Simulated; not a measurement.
Job for the program: U-wB97X-V/cc-pVTZ on CH8BN (SMILES BC.N), a point of a bond scan (R = 2.953 Å).

Input:
```yaml
crystal:
  periodic: [false, false, false]
  atoms:
    - {symbol: B, position_ang: [0.47150105, 0.47186612, 0.26880009]}
    - {symbol: H, position_ang: [0.88695930, 0.39080059, 1.40556009]}
    - {symbol: H, position_ang: [1.20451910, 1.12622213, -0.44246864]}
    - {symbol: C, position_ang: [-1.08881361, 0.84426994, 0.14887803]}
    - {symbol: H, position_ang: [-1.55957797, 3.57939651, 1.15642469]}
    - {symbol: H, position_ang: [-1.74158437, 0.18676429, 0.73783852]}
    - {symbol: H, position_ang: [-1.46303696, 0.83183889, -0.88315887]}
    - {symbol: N, position_ang: [0.64445688, -1.08099754, -0.31944053]}
    - {symbol: H, position_ang: [0.08363472, -1.73594389, 0.21942665]}
    - {symbol: H, position_ang: [1.61403365, -1.37922830, -0.27151201]}
    - {symbol: H, position_ang: [0.34282354, -1.13570092, -1.28891406]}
basis:
  gaussian:
    orbitals: cc-pVTZ
hamiltonian:
  xc: {name: wB97X-V}
magnetization: {spin_polarized: true, initial_magnetization: 0}
```

It printed:

```
WARN dft: RAYON_NUM_THREADS=1 ignored (pool sized by the plan → 1); use --threads N
Functional definition: wB97X-V
integrals: 0.12 GiB planned
1031 factors; their error is unknown
integrals: 0.15 GiB planned
273 factors; integrals over basis functions are off by at most 4.0e-5 eV
mean field: 1.38 GiB planned
mean field evaluation 1: about -3316.3470 eV, gradient 4.1e1 eV
mean field evaluation 2: about -3311.8542 eV, gradient 4.9e1 eV
mean field evaluation 4: about -3328.1546 eV, gradient 3.4e0 eV
mean field evaluation 8: about -3328.2461 eV, gradient 4.8e-2 eV
mean field evaluation 16: about -3328.2308 eV, gradient 6.2e-5 eV
mean field evaluation 32: about -3329.6590 eV, gradient 2.3e0 eV
mean field -3329.69476884 eV, -122.3640258069 hartree, gradient 2.4e-5 eV, S^2 0.944517; 3 other end points of the search recorded, 0 dependent functions left out
reference -3329.69476790 eV, -122.3640257720 hartree; 13, 13 occupied and 189, 189 virtual orbitals, 1031 factors
Total energy: -3329.69476790 eV, -122.3640257720 hartree
```

Self-consistency was reached. Its determinant has ⟨S²⟩ = 0.94, a mixture of spin states.

Cost: around 70 core-seconds (rough).
